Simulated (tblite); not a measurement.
C3H6F2O2Si.
Cartesian coordinates in Å at the GFN2-xTB level; atoms count from 1:
```xyz
14
C3H6F2O2Si angstrom
C     -1.055    1.604    0.163
C     -0.108    0.679    0.115
O      1.183    0.940    0.162
Si     2.419   -0.158    0.167
O     -0.336   -0.694    0.012
C     -1.560   -1.131   -0.346
F     -1.443   -2.399   -0.760
F     -2.416   -1.158    0.705
H     -2.101    1.373    0.168
H     -0.770    2.635    0.237
H      2.291   -1.059    1.307
H      3.504    0.804    0.287
H      2.430   -0.900   -1.091
H     -2.040   -0.537   -1.148
```

Computed values, GFN2-xTB/tblite, gas phase, harmonic and unscaled. Errors from tens to a few hundred cm⁻¹ against measured bands are possible. Modes of hydrogen on silicon can be 10 to 20 % off. One conformer, not necessarily the lowest.

Harmonic wavenumbers (cm⁻¹): 49.9, 64.8, 84.2, 103.4, 157.9, 207.1, 352.1, 395.2, 457.7, 532.4, 575.3, 603.4, 620.2, 646.3, 694.0, 748.0, 752.5, 786.1, 809.7, 811.1, 940.6, 993.1, 1024.9, 1082.9, 1148.9, 1231.9, 1271.9, 1291.4, 1388.5, 1732.5, 2272.9, 2301.7, 2341.5, 2858.2, 3156.0, 3192.8.

A = 2864, B = 1042, C = 817.0 MHz; mass 140.011 u (most abundant isotopes); point group C1, symmetry number 1.

**Question.** What is the zero-point energy?

**Answer.** ½Σν̃ = 18840 cm⁻¹ = 53.87 kcal/mol.

**Question.** What is S at 273.15 K and 1 bar for an ideal gas of classical rigid rotors and harmonic oscillators?

**Answer.** Translation 40.31, rotation 29.01, vibration 25.80: S = 95.1 cal/(mol K).

**Question.** And Cp and H(273.15 K) − H(0)?

**Answer.** Cp = 33.57 cal/(mol K), of which vibrations give 25.62 (their classical limit is 36 R = 71.5); H(273.15 K) − H(0) = 5.78 kcal/mol without the zero-point energy, 3.61 from vibrations.

**Question.** What must be added to the electronic energy to get the Gibbs energy at 273.15 K and 1 bar?

**Answer.** ZPE + [H(273.15 K) − H(0)] − T·S = 53.87 + 5.78 − 25.98 = 33.67 kcal/mol.

**Question.** Which modes carry the vibrational entropy at 273.15 K?

**Answer.** 49.9 cm⁻¹: 4.65; 64.8 cm⁻¹: 4.13; 84.2 cm⁻¹: 3.62; 103.4 cm⁻¹: 3.22; 157.9 cm⁻¹: 2.41; 207.1 cm⁻¹: 1.91 cal/(mol K); the other 30 give 5.87 together.

Hindered rotation and anharmonicity are outside this model. Other conformers, if any are populated, would add a mixing term that is left out. The structure is chiral; the term R ln 2 for an equal mix with its mirror image is left out.

Cost: the GFN2-xTB harmonic vibrations run behind this (14 atoms in its input) took 1.2 s of wall time on one thread of Intel Xeon at 2.5 GHz. The host was shared with other jobs.
